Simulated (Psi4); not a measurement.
C₇H₁₁Pt, doublet, geometry from GFN2-xTB (such geometries of metal compounds can be far from the true shape) (the multiplicity is a formal guess) (core potentials on Pt); CAM-B3LYP/def2-SVP in Psi4.

Psi4 was given this input:
```
memory 2 GB

molecule {
0 2
Pt    0.20309142    0.25703148    0.01107343
C    -0.11108520   -2.05712771    0.16480174
C    -0.57653382   -1.64765407   -1.11450172
C    -1.68116944   -0.77821463   -0.92151692
C    -1.90488482   -0.65968000    0.46143828
C    -0.92700443   -1.45500662    1.13684813
H     0.64067802   -2.80839181    0.34652816
H    -0.22510024   -2.02257522   -2.06370744
H    -2.32308528   -0.39793294   -1.69981906
H    -2.73948815   -0.16097385    0.92923378
H    -0.90706551   -1.65628068    2.19660729
C     2.05219959    0.63993356    0.76777193
H     2.25671898   -0.14538813    1.50368604
H     2.17101899    1.60943902    1.25547314
H     2.80832471    0.57244803   -0.02238250
C     0.16937859    2.17911491   -0.65510413
H    -0.33491757    2.79805450    0.09733155
H    -0.44165060    2.18752404   -1.56458911
H     1.12803306    2.64742867   -0.88051374
}

set {
  basis def2-svp
  reference uks
  scf_type dfdirj+link
}

energy('cam-b3lyp')
print_variables()
```

The log (banner, timings and long lists left out):

```
   => Loading Basis Set <=

    Name: DEF2-SVP
    Role: ORBITAL
    Keyword: BASIS

    !!!  WARNING: ECP capability is in beta. Please check occupations closely.  !!!

Traceback (most recent call last):
  File "psi4", line 375, in <module>
  File "<string>", line 41, in <module>
  File "site-packages/psi4/driver/driver.py", line 533, in energy
  File "site-packages/psi4/driver/procrouting/proc.py", line 2760, in run_scf
  File "site-packages/psi4/driver/procrouting/proc.py", line 1939, in scf_helper
  File "site-packages/psi4/driver/procrouting/proc.py", line 1433, in scf_wavefunction_factory
  File "site-packages/psi4/driver/procrouting/proc.py", line 1397, in build_functional_and_disp
  File "site-packages/psi4/driver/procrouting/dft/superfunctionals.py", line 135, in build_superfunctional

psi4.driver.p4util.exceptions.ValidationError: SCF: SCF_TYPE (DFDIRJ+LINK) not supported for range-separated functionals, plese use SCF_TYPE = 'DF' to automatically select the correct JK build.

Printing out the relevant lines from the Psithon --> Python processed input file:
    """)
    core.IO.set_default_namespace("")
    core.set_global_option("BASIS", "def2-svp")
    core.set_global_option("REFERENCE", "uks")
    core.set_global_option("SCF_TYPE", "dfdirj+link")
--> energy('cam-b3lyp')
    print_variables()

!----------------------------------------------------------------------------------!
!                                                                                  !
!  SCF: SCF_TYPE (DFDIRJ+LINK) not supported for range-separated functionals,      !
!     plese use SCF_TYPE = 'DF' to automatically select the correct JK build.      !
!                                                                                  !
!----------------------------------------------------------------------------------!
```

The input was rejected before any calculation.
